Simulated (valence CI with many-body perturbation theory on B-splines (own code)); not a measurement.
**Forbidden lines of Cm⁵⁶⁺**

Level of theory: relativistic CI+MBPT: four valence electrons over a frozen Dirac-Fock core [Kr], radial functions for each j: 9 s, 9 p, 10 d, 8 f, 5 g, 3 h, 1 i, with the one-electron correlation potential Σ1, the two-electron term Σ2, the three-electron term Σ3, Breit, model QED; selected CI, second order for the rest (own B-spline code, finite nucleus).

No measured spectrum was set against this ion. As an estimate, large intervals hold to a few tenths of a per cent, small ones and those within an open d or f shell to about a per cent. The list stops below the first excitations out of the core. Only levels of the ground parity were solved; by the run's estimate the other parity begins above the list, which can be wrong where configurations are misplaced.

Lines 1 to 40 of 40 in falling wavelength, among levels below 1586600 cm⁻¹, chosen from the decays that carry over 1 % of a level's rate. Wavelengths and rates use the calculated energies. Electric multipoles are in the length gauge, E1 and E2 with the static RPA response of the core. S is in atomic units (e²a₀⁴ for E2 and M2, e²a₀⁶ for E3), for M1 in squared Bohr magnetons. Weak lines are less certain than strong ones. Lines between different terms over intervals too small for the method are left out, as are lines whose strength nearly cancels. The highest levels of a list are the least certain.

Levels are named by their leading jj configuration (3d3/2^4 stands for four electrons in 3d with j = 3/2), which in mixed levels can hold well under half, so a name can repeat and another be missing. Letters in brackets count levels of one name in rising energy.

| λ vac (Å) | Upper | Lower | Type | A (s⁻¹) | S (a.u.) |
| --- | --- | --- | --- | --- | --- |
| 7610 | (4d3/2^3 4d5/2) J=3 | (4d3/2^3 4d5/2) J=2 | M1 | 2.05e+01 | 2.34e+00 |
| 6082 | (4d3/2^2 4d5/2^2) J=6 | (4d3/2^2 4d5/2^2) J=5 | M1 | 2.87e+01 | 3.11e+00 |
| 3461 | (4d3/2^3 4d5/2) J=3 | (4d3/2^3 4d5/2) J=4 | M1 | 1.63e+02 | 1.75e+00 |
| 1361 | (4d3/2^3 4d5/2) J=2 | (4d3/2^3 4d5/2) J=1 | M1 | 4.15e+03 | 1.94e+00 |
| 1215 | (4d3/2^2 4d5/2^2) J=2 [d] | (4d3/2^2 4d5/2^2) J=2 [c] | M1 | 4.11e+03 | 1.37e+00 |
| 719.1 | (4d3/2^2 4d5/2^2) J=2 [d] | (4d3/2^2 4d5/2^2) J=2 [b] | M1 | 2.19e+03 | 1.51e-01 |
| 486.6 | (4d3/2^2 4d5/2^2) J=2 [d] | (4d3/2^2 4d5/2^2) J=3 [a] | M1 | 4.79e+03 | 1.02e-01 |
| 411.1 | (4d3/2^2 4d5/2^2) J=0 [b] | (4d3/2^2 4d5/2^2) J=1 | M1 | 5.87e+04 | 1.51e-01 |
| 202.6 | (4d3/2^2 4d5/2^2) J=2 [a] | (4d3/2^3 4d5/2) J=3 | M1 | 1.15e+05 | 1.77e-01 |
| 197.3 | (4d3/2^2 4d5/2^2) J=2 [a] | (4d3/2^3 4d5/2) J=2 | M1 | 9.71e+05 | 1.38e+00 |
| 195.1 | (4d3/2^2 4d5/2^2) J=4 [a] | (4d3/2^3 4d5/2) J=3 | M1 | 3.84e+05 | 9.53e-01 |
| 192.7 | (4d3/2^2 4d5/2^2) J=3 [a] | (4d3/2^3 4d5/2) J=3 | M1 | 2.15e+06 | 3.99e+00 |
| 188.0 | (4d3/2^2 4d5/2^2) J=3 [a] | (4d3/2^3 4d5/2) J=2 | M1 | 1.51e+06 | 2.60e+00 |
| 184.7 | (4d3/2^2 4d5/2^2) J=4 [a] | (4d3/2^3 4d5/2) J=4 | M1 | 3.33e+06 | 7.00e+00 |
| 184.4 | (4d3/2^3 4d5/2) J=1 | (4d3/2^4) J=0 | M1 | 3.69e+06 | 2.58e+00 |
| 176.5 | (4d3/2^2 4d5/2^2) J=5 | (4d3/2^3 4d5/2) J=4 | M1 | 1.77e+06 | 3.97e+00 |
| 175.0 | (4d3/2^2 4d5/2^2) J=3 [b] | (4d3/2^3 4d5/2) J=3 | M1 | 5.29e+05 | 7.36e-01 |
| 174.3 | (4d3/2^2 4d5/2^2) J=1 | (4d3/2^3 4d5/2) J=2 | M1 | 3.27e+06 | 1.92e+00 |
| 172.7 | (4d3/2^2 4d5/2^2) J=4 [b] | (4d3/2^3 4d5/2) J=3 | M1 | 6.93e+05 | 1.19e+00 |
| 172.3 | (4d3/2^2 4d5/2^2) J=2 [a] | (4d3/2^3 4d5/2) J=1 | M1 | 4.98e+06 | 4.73e+00 |
| 171.6 | (4d3/2^2 4d5/2^2) J=0 [a] | (4d3/2^3 4d5/2) J=1 | M1 | 7.95e+06 | 1.49e+00 |
| 171.5 | (4d3/2^2 4d5/2^2) J=6 | (4d3/2^3 4d5/2) J=4 | E2 | 1.20e+03 | 2.07e-03 |
| 171.1 | (4d3/2^2 4d5/2^2) J=3 [b] | (4d3/2^3 4d5/2) J=2 | M1 | 5.79e+04 | 7.52e-02 |
| 170.9 | (4d3/2^2 4d5/2^2) J=2 [b] | (4d3/2^3 4d5/2) J=3 | M1 | 2.37e+04 | 2.19e-02 |
| 167.1 | (4d3/2^2 4d5/2^2) J=2 [b] | (4d3/2^3 4d5/2) J=2 | M1 | 9.53e+05 | 8.24e-01 |
| 166.6 | (4d3/2^2 4d5/2^2) J=3 [b] | (4d3/2^3 4d5/2) J=4 | M1 | 1.68e+06 | 2.02e+00 |
| 164.5 | (4d3/2^2 4d5/2^2) J=4 [b] | (4d3/2^3 4d5/2) J=4 | M1 | 1.07e+04 | 1.58e-02 |
| 162.4 | (4d3/2^3 4d5/2) J=2 | (4d3/2^4) J=0 | E2 | 5.27e+03 | 2.66e-03 |
| 155.8 | (4d3/2^2 4d5/2^2) J=2 [c] | (4d3/2^3 4d5/2) J=3 | M1 | 2.73e+06 | 1.91e+00 |
| 152.6 | (4d3/2^2 4d5/2^2) J=2 [c] | (4d3/2^3 4d5/2) J=2 | M1 | 9.17e+05 | 6.04e-01 |
| 150.5 | (4d3/2^2 4d5/2^2) J=4 [c] | (4d3/2^3 4d5/2) J=3 | M1 | 9.81e+05 | 1.12e+00 |
| 148.8 | (4d3/2^2 4d5/2^2) J=2 [b] | (4d3/2^3 4d5/2) J=1 | M1 | 1.09e+05 | 6.63e-02 |
| 138.1 | (4d3/2^2 4d5/2^2) J=2 [d] | (4d3/2^3 4d5/2) J=3 | M1 | 4.66e+04 | 2.27e-02 |
| 138.1 | (4d3/2^2 4d5/2^2) J=2 [d] | (4d3/2^3 4d5/2) J=3 | E2 | 8.41e+03 | 1.88e-03 |
| 135.6 | (4d3/2^2 4d5/2^2) J=2 [d] | (4d3/2^3 4d5/2) J=2 | M1 | 1.03e+05 | 4.78e-02 |
| 135.6 | (4d3/2^2 4d5/2^2) J=2 [d] | (4d3/2^3 4d5/2) J=2 | E2 | 2.90e+03 | 5.93e-04 |
| 123.3 | (4d3/2^2 4d5/2^2) J=2 [d] | (4d3/2^3 4d5/2) J=1 | M1 | 5.58e+03 | 1.94e-03 |
| 122.4 | (4d3/2^2 4d5/2^2) J=0 [b] | (4d3/2^3 4d5/2) J=2 | E2 | 2.27e+04 | 5.57e-04 |
| 112.3 | (4d3/2^2 4d5/2^2) J=0 [b] | (4d3/2^3 4d5/2) J=1 | M1 | 7.23e+05 | 3.80e-02 |
| 73.89 | (4d3/2^2 4d5/2^2) J=2 [d] | (4d3/2^4) J=0 | E2 | 2.95e+03 | 2.90e-05 |

Timing: the calculation behind this needed 1.9 min on one thread of Arm Neoverse V1. The host was shared, so the time is rough.
